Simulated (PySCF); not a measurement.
# Ra⁸³⁺ (radium, charge +83) across methods

[He] 2s2 2p1, 2P determinant. Computed with PySCF 2.14 in an even-tempered Gaussian basis (18 s from 68 bohr⁻², ratio 2.2; 13 p from 88 bohr⁻², ratio 2.2; 5 d from 320 bohr⁻², ratio 2.4; 5 f from 490 bohr⁻², ratio 2.4; 4 g from 730 bohr⁻², ratio 2.4), with scalar relativity by spin-free X2C-1e.

```tsv
method	E (hartree)	mean ε 2s α (eV)	mean ε 2s β (eV)	mean ε 2p α (eV)	Σ⟨r²⟩ (bohr²)	⟨S²⟩
PBE0	-11800.05	-28598.3	-28545.1	-25898.1	0.01211	0.750
TPSSh	-11800.53	-28576.9	-28527.4	-25879.9	0.01210	0.750
PBE	-11800.65	-28549.8	-28505.8	-25846.9	0.01211	0.750
LDA	-11787.89	-28529.3	-28482.8	-25827.9	0.01212	0.750
BP86	-11801.96	-28553.0	-28509.7	-25850.5	0.01210	0.750
r2SCAN	-11799.65	-28565.8	-28516.0	-25870.4	0.01210	0.750
UHF	-11798.13395	-28742.4	-28661.1	-26051.1	0.01210	0.750
```

Spin-orbit coupling, absent here, splits the open shell strongly.
